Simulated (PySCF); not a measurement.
Someone meant to run M06L/STO-3G in PySCF on Na2, charge +1, doublet, at a GFN2-xTB geometry (such geometries of metal compounds can be far from the true shape) (a state made from the parent by changing its charge; the spin is typed, not shown lowest).

Input for PySCF:
```python
from pyscf import gto, scf, dft

mol = gto.Mole()
mol.atom = '''
    Na   -0.000000   -0.000000   -1.650642
    Na    0.000000    0.000000    1.650642
'''
mol.basis = 'sto-3g'
mol.charge = 1
mol.spin = 1
mol.verbose = 4
mol.build()

mf = dft.UKS(mol)
mf.xc = 'm06l'
mf.grids.level = 0
mf.kernel()
```

What the program printed (banner, timings and long lists left out):

```
PySCF version 2.14.0

[INPUT] verbose = 4
[INPUT] num. atoms = 2
[INPUT] num. electrons = 21
[INPUT] charge = 1
[INPUT] spin (= nelec alpha-beta = 2S) = 1
[INPUT] symmetry False subgroup None
[INPUT] Mole.unit = angstrom
[INPUT] Symbol           X                Y                Z      unit          X                Y                Z       unit  Magmom
[INPUT]  1 Na     0.000000000000   0.000000000000  -1.650642000000 AA    0.000000000000   0.000000000000  -3.119261309704 Bohr   0.0
[INPUT]  2 Na     0.000000000000   0.000000000000   1.650642000000 AA    0.000000000000   0.000000000000   3.119261309704 Bohr   0.0

nuclear repulsion = 19.3956177418604
number of shells = 10
number of NR pGTOs = 54
number of NR cGTOs = 18
basis = sto-3g
ecp = {}

******** <class 'pyscf.dft.uks.UKS'> ********
method = UKS
initial guess = minao
damping factor = 0
level_shift factor = 0
DIIS = <class 'pyscf.scf.diis.CDIIS'>
diis_start_cycle = 1
diis_space = 8
diis_damp = 0
SCF conv_tol = 1e-09
SCF conv_tol_grad = None
SCF max_cycles = 50
direct_scf = True
direct_scf_tol = 1e-13
number electrons alpha = 11  beta = 10
XC library pyscf.dft.libxc version 7.1.2
    S. Lehtola, C. Steigemann, M. J. T. Oliveira, and M. A. L. Marques,  SoftwareX 7, 1–5 (2018)
XC functionals = m06l
    Y. Zhao and D. G. Truhlar,  J. Chem. Phys. 125, 194101 (2006)
    Y. Zhao and D. G. Truhlar,  J. Chem. Phys. 125, 194101 (2006)
    Y. Zhao and D. G. Truhlar,  Theor. Chem. Acc. 120, 215 (2008)
radial grids:
    Treutler-Ahlrichs [JCP 102, 346 (1995); DOI:10.1063/1.469408] (M4) radial grids

becke partition: Becke, JCP 88, 2547 (1988); DOI:10.1063/1.454033
pruning grids: <function nwchem_prune>
grids dens level: 0
symmetrized grids: False
atomic radii adjust function: <function treutler_atomic_radii_adjust>
small_rho_cutoff = 0
Set gradient conv threshold to 3.16228e-05
tot grids = 3248
init E= -320.123694016691

cycle= 1 E= -320.284187695864  delta_E= -0.16  |g|= 0.204  |ddm|= 1.26
cycle= 2 E= -320.292271444584  delta_E= -0.00808  |g|= 0.136  |ddm|= 0.238
cycle= 3 E= -320.299458672033  delta_E= -0.00719  |g|= 0.000887  |ddm|= 0.0959
cycle= 4 E= -320.299459657363  delta_E= -9.85e-07  |g|= 7.02e-05  |ddm|= 0.00345
cycle= 5 E= -320.299459665897  delta_E= -8.53e-09  |g|= 3e-06  |ddm|= 0.000369
cycle= 6 E= -320.299459665903  delta_E= -6.31e-12  |g|= 1.69e-07  |ddm|= 6.42e-06
Extra cycle  E= -320.299459665903  delta_E= -2.84e-13  |g|= 2.69e-08  |ddm|= 2.1e-07
converged SCF energy = -320.299459665903  <S^2> = 0.75005142  2S+1 = 2.0000514
```

Problem. What went wrong, and how is it mended?

Solution. grids.level = 0 is too coarse. The run ends without an error, but with the wrong result: -320.29946 Eh against -320.27856 Eh for the correct input (-13.11 kcal/mol). Signs: electrons on the grid 20.998 in place of 21.000. Mend: leave the default.
```diff
 mf.xc = 'm06l'
-mf.grids.level = 0
 mf.kernel()
```
